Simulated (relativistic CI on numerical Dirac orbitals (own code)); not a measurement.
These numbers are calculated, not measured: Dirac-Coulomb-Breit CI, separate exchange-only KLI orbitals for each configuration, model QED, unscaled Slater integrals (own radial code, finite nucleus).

Configuration list (outside the closed core 1s2): 2s2 2p2, 2s 2p3, 2p4, 2s2 2p 3s, 2s2 2p 3p, 2p3 3s, 2s2 2p 3d, 2p3 3p, 2p3 3d, 2s 2p2 3s, 2s 2p2 3p, 2s 2p2 3d, 2s2 2p 4s, 2s2 2p 4p, 2s2 2p 4d, 2s2 2p 4f, 2s2 3s2, 2s2 3s 3p, 2s2 3s 3d, 2s2 2p 5s, 2s2 3p2, 2s2 2p 5p, 2s2 2p 5d, 2s2 2p 5f, 2s2 2p 5g, 2s2 3p 3d, 2s 2p2 4s, 2s 2p 3s2, 2s2 3d2, 2s 2p2 4p, 2s 2p2 4d, 2s 2p2 4f, 2s 2p 3s 3p, 2s 2p 3s 3d, 2s 2p 3p2, 2s 2p 3p 3d. Levels of other configurations are missing.

At this charge energies of transitions that change n are usually good to better than 1 %, and those within a shell (Δn = 0) to a few per cent.

Outline of the computed level scheme of Es XCIV. Lowest level of each configuration: 2s2 2p2 3P_0 at 0.0 eV; 2s 2p3 3P°_2 at 6281.9 eV; 2p4 3P_2 at 12758.3 eV; 2s2 2p 3s 3P°_0 at 21467.8 eV; 2s2 2p 3p 3D_1 at 21607.7 eV; 2s 2p2 3s 5P_1 at 21944.6 eV; 2s 2p2 3p 3P°_1 at 22100.8 eV; 2s2 2p 3d 3F°_2 at 23442.4 eV; 2s 2p2 3d 3D_1 at 23923.7 eV.

Some strong electric-dipole decays among the lowest 45 levels: 2s2 2p 3d 3D°_1 → 2s2 2p2 3P_0 (7.3e+15 s⁻¹); 2s 2p2 3d 3D_3 → 2s 2p3 3P°_2 (5.1e+15 s⁻¹); 2s2 2p 3d 3F°_3 → 2s2 2p2 1D_2 (5.1e+15 s⁻¹); 2s 2p2 3d 3D_2 → 2s 2p3 1P°_1 (4.6e+15 s⁻¹); 2s2 2p 3d 3P°_2 → 2s2 2p2 3P_1 (3.5e+15 s⁻¹); 2s 2p2 3p 3P°_1 → 2s2 2p2 3P_0 (2.0e+15 s⁻¹); 2s 2p2 3p 3D°_1 → 2s2 2p2 3P_0 (1.3e+15 s⁻¹); 2s 2p2 3p 3P°_2 → 2s2 2p2 3P_1 (1.2e+15 s⁻¹).

LS names give the leading component of a level, which can be under half, so a name can repeat, a term be missing and a line seem to break the LS rules.

Timing: the calculation behind this took 5.1 s of wall time on one thread (processor not recorded).
